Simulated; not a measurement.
All-electron atom: Th3+ in [Rn] 7s1 (not the ground configuration).

Method: scalar-relativistic Kohn-Sham, r2SCAN, spin-unpolarised, spherical densities, finite nucleus; meta-GGA in the generalised Kohn-Sham scheme; Fermi nuclear charge, rms radius 5.7848 fm; computed with a radial shooting solver on a logarithmic mesh with Libxc functionals.

Energy parts (eV):
| part | energy |
|---|---|
| total | -719338.08 |
| kinetic | 837627.91 |
| electron-nucleus | -1811106.63 |
| Hartree | 266468.42 |
| exchange-correlation | -12327.78 |

Orbitals (lengths in bohr, moments of r in powers of bohr):
orbital	occ.	eigenvalue (eV)	<1/r>
1s	2	-110061.4	117.9
2s	2	-20465.92	27.80
2p	6	-17138.85	23.49
3s	2	-5162.581	10.28
3p	6	-4230.041	9.053
3d	10	-3389.227	8.411
4s	2	-1325.064	4.468
4p	6	-1018.980	3.958
4d	10	-699.1638	3.571
4f	14	-357.3344	3.219
5s	2	-312.0453	1.986
5p	6	-218.8873	1.721
5d	10	-117.1235	1.421
6s	2	-70.9628	0.8592
6p	6	-47.4558	0.7062
7s	1	-22.3439	0.3809

The highest occupied level is 7s at -22.344 eV. The electron density at the nucleus is 5.726e+06 e/bohr^3 (large components only). The density falls to 0.001 e/bohr^3 at r = 4.33 bohr.

Timing: the run behind this took 0.18 s of wall time on one thread (processor not recorded).
